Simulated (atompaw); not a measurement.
Building the PAW (atompaw) potential for selenium (LDA (PW92), scalar-relativistic).

Input for atompaw 4.2.0.5:

```
Se 34
LDA-PW scalarrelativistic loggrid 1500 logderivrange -4 5 226
4 4 3 0 0 0
4 1 3.5
0 0 0
c
c
c
v
c
c
v
c
2
2.15 1.60 1.95 1.25
y
-0.95
n
y
-0.25
n
y
0.15
y
1.1
n
custom polynom gramschmidtortho sinc
3 -0.5 ultrasoft
1.75
1.75
2.15
2.15
2.15
2.00
PWSCFOUT
UPFDX 0.0125d0 UPFXMIN -7.d0 UPFZMESH 34.d0
END
```

Command:

```bash
atompaw < Se.input > Se.log
```

The program printed (summary file):

```
Completed calculations for Se (AE)

 Exchange-correlation type: LDA, Perdew-Wang correlation

 Radial integration grid is logarithmic
 r0 =   2.4881001E-04 h =   8.4595402E-03   n =      1500 rmax =   8.0000000E+01

 Scalar relativistic calculation

 AEatom converged in  30 iterations
   nz     =  34.00
   delta  =       7.494373695983E-17

 All Electron Orbital energies:
  n  l      occupancy      energy
  1  0      2.0000000E+00 -9.1790478E+02
  2  0      2.0000000E+00 -1.1831360E+02
  3  0      2.0000000E+00 -1.5999250E+01
  4  0      2.0000000E+00 -1.6244558E+00
  2  1      6.0000000E+00 -1.0421775E+02
  3  1      6.0000000E+00 -1.1592016E+01
  4  1      3.5000000E+00 -8.0469154E-01
  3  2      1.0000000E+01 -4.2918970E+00

 Total energy
   Total                    :    -4853.25645155779966

 ---
 Completed calculations for Se (SC)

 Exchange-correlation type: LDA, Perdew-Wang correlation

 Radial integration grid is logarithmic
 r0 =   2.4881001E-04 h =   8.4595402E-03   n =      1500 rmax =   8.0000000E+01

 Scalar relativistic calculation

 SCatom converged in   4 iterations
   nz     =  34.00
   delta  =       3.136833863500E-16

 Valence Electron Orbital energies:
  n  l      occupancy      energy
   4  0      2.0000000E+00 -1.6244558E+00
   4  1      3.5000000E+00 -8.0469154E-01

 Total energy
   Total                    :    -4853.25645155715119
   Valence                  :     -182.27769800627090

 PAW parameters:
       lmax =            2
         rc =    2.1590986804006982
        irc =         1073
   rc_shape =    1.6057119502529009
    rc_vloc =    1.9506527537823519
    rc_core =    1.2563334165551387
   Vloc: Non norm-conserving form with l= 3;e=  -5.0000E-01
   Projector type: polynomial pseudization + Gram-Schmidt ortho.
   Sinc^2 compensation charge shape zeroed at   1.6057E+00

 Number of basis functions     6
 No.   n  nodes  l      Energy         Cp coeff         Occ
  1    4    3    0   -0.1624456E+01  0.1000000E+01  0.2000000E+01
  2  999    4    0   -0.9500000E+00  0.1772652E-02  0.0000000E+00
  3    4    2    1   -0.8046915E+00  0.1000000E+01  0.3500000E+01
  4  999    3    1   -0.2500000E+00  0.2103271E-02  0.0000000E+00
  5  999    1    2    0.1500000E+00  0.1000000E+01  0.0000000E+00
  6  999    2    2    0.1100000E+01  0.1139070E-01  0.0000000E+00

 Eigenvalues of overlap operator (in the basis of projectors):
    1        3.42100199E-02
    2        3.37486595E-01
    3        1.15962029E+00
    4        2.24624547E+00
    5        2.99477501E+00
    6        1.43038322E+01

 Orbital leakage outside PAW augmentation regions
   orb  is_core?  %out_of_sphere
   1 0    T           0.00
   2 0    T           0.00
   3 0    T           0.00
   4 0    F          23.95
   2 1    T           0.00
   3 1    T           0.00
   4 1    F          45.30
   3 2    T           0.13

 Summary of PAW energies
   Total valence energy     :   -182.27771222311702
   Smooth energy            :     14.48351835471225
   One center               :   -196.76123057782925
   Smooth kinetic           :      6.12454219517617
   Vloc energy              :      0.97654006986141
   Smooth exch-corr         :    -11.26636593515196
   One-center xc            :   -157.60699852918887
```

The run took about 1.9 s on one core of a shared server CPU.
